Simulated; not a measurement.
Mc27+, 88 electrons, occupied as [Xe] 4f14 5d(3/2: 4, 5/2: 5) 5f(5/2: 6, 7/2: 3) 6s2 (not the ground configuration).

Method: Dirac Kohn-Sham, PBE, spin-unpolarised, spherical densities, finite nucleus; Fermi nuclear charge, rms radius 6.1 fm (estimated from 0.836 A^(1/3) + 0.57 fm); computed with a radial shooting solver on a logarithmic mesh with Libxc functionals.

Energy parts (eV):
total: -1379188.03
kinetic: 2036884.49
electron-nucleus: -3820154.71
Hartree: 423497.90
exchange-correlation: -19415.72

Orbitals (lengths in bohr, moments of r in powers of bohr):
orbital  occ.  eigenvalue (eV)       <r^4>       <r>  <1/r>
1s1/2       2        -206598.7   5.250e-08  0.009320  199.5
2s1/2       2        -43101.47   6.153e-06   0.03817  54.06
2p1/2       2        -42160.39   3.119e-06   0.02928  55.28
2p3/2       4        -29510.37  0.00001038   0.04324  29.69
3s1/2       2        -12130.99   0.0002235    0.1017  18.76
3p1/2       2        -11640.74   0.0001774   0.09354  18.95
3p3/2       4        -8565.611   0.0004205    0.1184  12.15
3d3/2       4        -7769.542   0.0002510    0.1007  12.05
3d5/2       6        -7262.988   0.0003103    0.1074  11.10
4s1/2       2        -3996.285    0.004158    0.2179  7.950
4p1/2       2        -3749.311    0.003948    0.2129  7.919
4p3/2       4        -2861.238    0.008207    0.2576  5.616
4d3/2       4        -2471.668    0.007653    0.2484  5.451
4d5/2       6        -2332.222    0.009068    0.2600  5.112
4f5/2       6        -1823.198    0.007155    0.2386  4.906
4f7/2       8        -1781.585    0.007735    0.2439  4.781
5s1/2       2        -1543.521     0.05613    0.4248  3.724
5p1/2       2        -1429.483     0.05959    0.4289  3.643
5p3/2       4        -1159.071      0.1151    0.5079  2.773
5d3/2       4        -988.5269      0.1374    0.5258  2.603
5d5/2       5        -948.7375      0.1591    0.5462  2.473
5f5/2       6        -740.3202      0.2168    0.5805  2.220
5f7/2       3        -730.1150      0.2302    0.5899  2.176
6s1/2       2        -756.7509      0.5776    0.7706  1.919

The highest occupied level is 5f7/2 at -730.11 eV. The electron density at the nucleus is 4.611e+07 e/bohr^3. The density falls to 0.001 e/bohr^3 at r = 1.59 bohr. Summed over all electrons, <r^2> = 12.16 bohr^2, which gives a Langevin (diamagnetic) susceptibility term of -9.63 x 10^-6 cm^3/mol.

Cost: the calculation behind this needed 0.23 s (wall time) on one thread (processor not recorded).
